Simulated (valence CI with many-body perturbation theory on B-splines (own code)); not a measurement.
**Forbidden lines of Lv34+**

Level of theory: relativistic CI+MBPT: four valence electrons over a frozen Dirac-Fock core [Xe] 4f14 5d10, a basis of 7 s, 7 p, 7 d, 7 f, 4 g, 2 h functions for each j, with the one-electron correlation potential Σ1 (screened to all orders), the two-electron term Σ2, the three-electron term Σ3, Breit, model QED; selected single and double excitations, second order for the rest, scaled by the run's own slope (own B-spline code, finite nucleus).

The last digits are not significant, and no measured levels were compared; by estimate large intervals hold to a few tenths of a per cent, small ones and those within an open d or f shell to about a per cent. The start configuration was taken from a lighter ion of the sequence.

Lines 1 to 50 of 120 in falling wavelength, among levels below 60.717 eV, chosen from the decays that carry over 1 % of a level's rate. Wavelengths and rates use the calculated energies. Electric multipoles are in the length gauge, E1 and E2 with the static RPA response of the core. Weak lines are less certain than strong ones. Lines between different terms over intervals too small for the method are left out, as are lines whose strength nearly cancels.

Levels are named by their leading jj configuration (3d3/2^4 stands for four electrons in 3d with j = 3/2), which in mixed levels can hold well under half, so a name can repeat and another be missing. Letters in brackets count levels of one name in rising energy.

| λ vac (Å) | Upper | Lower | Type | A (s⁻¹) | Branch % |
| --- | --- | --- | --- | --- | --- |
| 33740 | (5f5/2^3 5f7/2) J=8 | (5f5/2^3 5f7/2) J=7 | M1 | 2.05e-01 | 100.0 |
| 23370 | (5f5/2^3 5f7/2) J=7 | (5f5/2^3 5f7/2) J=6 [a] | M1 | 1.13e+00 | 100.0 |
| 8333 | (5f5/2^3 5f7/2) J=5 [c] | (5f5/2^3 5f7/2) J=4 [c] | M1 | 1.64e+01 | 1.1 |
| 8026 | (5f5/2^3 5f7/2) J=3 [c] | (5f5/2^3 5f7/2) J=4 [c] | M1 | 2.48e+01 | 2.3 |
| 5007 | (5f5/2^2 5f7/2^2) J=5 [b] | (5f5/2^2 5f7/2^2) J=4 [a] | M1 | 1.21e+02 | 1.1 |
| 4648 | (5f5/2^3 5f7/2) J=6 [a] | (5f5/2^3 5f7/2) J=5 [a] | M1 | 2.11e+02 | 99.2 |
| 4585 | (5f5/2^4) J=2 | (5f5/2^4) J=4 | E2 | 9.18e-03 | 100.0 |
| 4414 | (5f5/2^3 5f7/2) J=5 [b] | (5f5/2^3 5f7/2) J=6 [a] | M1 | 2.89e+01 | 2.0 |
| 4359 | (5f5/2^3 5f7/2) J=2 [c] | (5f5/2^3 5f7/2) J=1 [b] | M1 | 2.05e+02 | 9.8 |
| 4290 | (5f5/2^2 5f7/2^2) J=8 [b] | (5f5/2^2 5f7/2^2) J=7 [a] | M1 | 1.04e+02 | 2.0 |
| 3570 | (5f5/2^3 5f7/2) J=4 [b] | (5f5/2^3 5f7/2) J=3 [b] | M1 | 1.96e+02 | 21.2 |
| 3224 | (5f5/2^3 5f7/2) J=5 [b] | (5f5/2^3 5f7/2) J=4 [a] | M1 | 1.85e+02 | 12.6 |
| 3184 | (5f5/2^3 5f7/2) J=4 [b] | (5f5/2^3 5f7/2) J=3 [a] | M1 | 2.60e+01 | 2.8 |
| 3182 | (5f5/2^3 5f7/2) J=4 [c] | (5f5/2^3 5f7/2) J=5 [b] | M1 | 1.01e+02 | 4.6 |
| 3179 | (5f5/2^3 5f7/2) J=5 [c] | (5f5/2^3 5f7/2) J=4 [b] | M1 | 2.10e+02 | 14.2 |
| 3134 | (5f5/2^3 5f7/2) J=3 [c] | (5f5/2^3 5f7/2) J=4 [b] | M1 | 2.67e+01 | 2.5 |
| 2844 | (5f5/2^3 5f7/2) J=6 [b] | (5f5/2^3 5f7/2) J=5 [b] | M1 | 6.33e+01 | 9.4 |
| 2522 | (5f5/2^2 5f7/2^2) J=6 [b] | (5f5/2^2 5f7/2^2) J=6 [a] | M1 | 1.76e+02 | 2.0 |
| 2326 | (5f5/2^3 5f7/2) J=4 [b] | (5f5/2^3 5f7/2) J=4 [a] | M1 | 2.87e+01 | 3.1 |
| 2303 | (5f5/2^3 5f7/2) J=5 [c] | (5f5/2^3 5f7/2) J=5 [b] | M1 | 7.16e+01 | 4.8 |
| 2264 | (5f5/2^3 5f7/2) J=5 [b] | (5f5/2^3 5f7/2) J=5 [a] | M1 | 1.39e+02 | 9.4 |
| 2135 | (5f5/2^2 5f7/2^2) J=5 [b] | (5f5/2^3 5f7/2) J=6 [b] | M1 | 1.22e+02 | 1.1 |
| 2107 | (5f5/2^3 5f7/2) J=4 [c] | (5f5/2^3 5f7/2) J=3 [b] | M1 | 1.26e+03 | 56.9 |
| 2071 | (5f5/2^4) J=0 | (5f5/2^4) J=2 | E2 | 2.15e+00 | 100.0 |
| 1890 | (5f5/2^3 5f7/2) J=3 [c] | (5f5/2^3 5f7/2) J=2 [b] | M1 | 1.08e+02 | 10.1 |
| 1890 | (5f5/2^3 5f7/2) J=2 [c] | (5f5/2^3 5f7/2) J=2 [b] | M1 | 3.44e+02 | 16.5 |
| 1868 | (5f5/2^3 5f7/2) J=6 [b] | (5f5/2^3 5f7/2) J=7 | M1 | 1.12e+02 | 16.6 |
| 1844 | (5f5/2^2 5f7/2^2) J=4 [c] | (5f5/2^3 5f7/2) J=4 [c] | M1 | 8.53e+02 | 4.2 |
| 1781 | (5f5/2^3 5f7/2) J=4 [b] | (5f5/2^3 5f7/2) J=5 [a] | M1 | 4.60e+01 | 5.0 |
| 1669 | (5f5/2^3 5f7/2) J=3 [c] | (5f5/2^3 5f7/2) J=3 [b] | M1 | 3.17e+02 | 29.7 |
| 1669 | (5f5/2^3 5f7/2) J=2 [c] | (5f5/2^3 5f7/2) J=3 [b] | M1 | 3.37e+01 | 1.6 |
| 1667 | (5f5/2^2 5f7/2^2) J=0 [a] | (5f5/2^3 5f7/2) J=1 [b] | M1 | 9.60e+02 | 16.0 |
| 1601 | (5f5/2^3 5f7/2) J=4 [c] | (5f5/2^3 5f7/2) J=4 [a] | M1 | 3.58e+02 | 16.2 |
| 1601 | (5f5/2^3 5f7/2) J=3 [c] | (5f5/2^3 5f7/2) J=2 [a] | M1 | 4.17e+02 | 39.0 |
| 1601 | (5f5/2^3 5f7/2) J=2 [c] | (5f5/2^3 5f7/2) J=2 [a] | M1 | 2.10e+02 | 10.1 |
| 1579 | (5f5/2^3 5f7/2) J=3 [c] | (5f5/2^3 5f7/2) J=3 [a] | M1 | 3.12e+01 | 2.9 |
| 1579 | (5f5/2^3 5f7/2) J=2 [c] | (5f5/2^3 5f7/2) J=3 [a] | M1 | 1.37e+02 | 6.6 |
| 1562 | (5f5/2^2 5f7/2^2) J=5 [a] | (5f5/2^3 5f7/2) J=5 [b] | M1 | 2.63e+03 | 12.3 |
| 1523 | (5f5/2^2 5f7/2^2) J=4 [b] | (5f5/2^3 5f7/2) J=4 [b] | M1 | 1.09e+03 | 7.3 |
| 1513 | (5f5/2^3 5f7/2) J=5 [c] | (5f5/2^3 5f7/2) J=6 [a] | M1 | 6.83e+01 | 4.6 |
| 1506 | (5f5/2^2 5f7/2^2) J=6 [a] | (5f5/2^3 5f7/2) J=6 [a] | M1 | 2.35e+03 | 8.4 |
| 1449 | (5f5/2^3 5f7/2) J=1 [b] | (5f5/2^4) J=0 | M1 | 8.60e+03 | 91.3 |
| 1441 | (5f5/2^3 5f7/2) J=1 [a] | (5f5/2^4) J=2 | M1 | 6.67e+03 | 100.0 |
| 1357 | (5f5/2^2 5f7/2^2) J=4 [c] | (5f5/2^3 5f7/2) J=4 [b] | M1 | 4.36e+02 | 2.2 |
| 1354 | (5f5/2^2 5f7/2^2) J=7 [a] | (5f5/2^3 5f7/2) J=7 | M1 | 5.45e+03 | 37.1 |
| 1351 | (5f5/2^3 5f7/2) J=5 [a] | (5f5/2^4) J=4 | M1 | 1.48e+04 | 100.0 |
| 1343 | (5f5/2^3 5f7/2) J=5 [c] | (5f5/2^3 5f7/2) J=4 [a] | M1 | 2.86e+02 | 19.3 |
| 1335 | (5f5/2^3 5f7/2) J=3 [c] | (5f5/2^3 5f7/2) J=4 [a] | M1 | 3.53e+01 | 3.3 |
| 1335 | (5f5/2^2 5f7/2^2) J=3 [b] | (5f5/2^3 5f7/2) J=4 [b] | M1 | 2.46e+03 | 25.6 |
| 1323 | (5f5/2^3 5f7/2) J=4 [c] | (5f5/2^3 5f7/2) J=5 [a] | M1 | 3.34e+01 | 1.5 |

The calculation behind this needed 3.5 min of wall time on one thread of Intel Xeon at 2.3 GHz. The host was shared with other jobs.
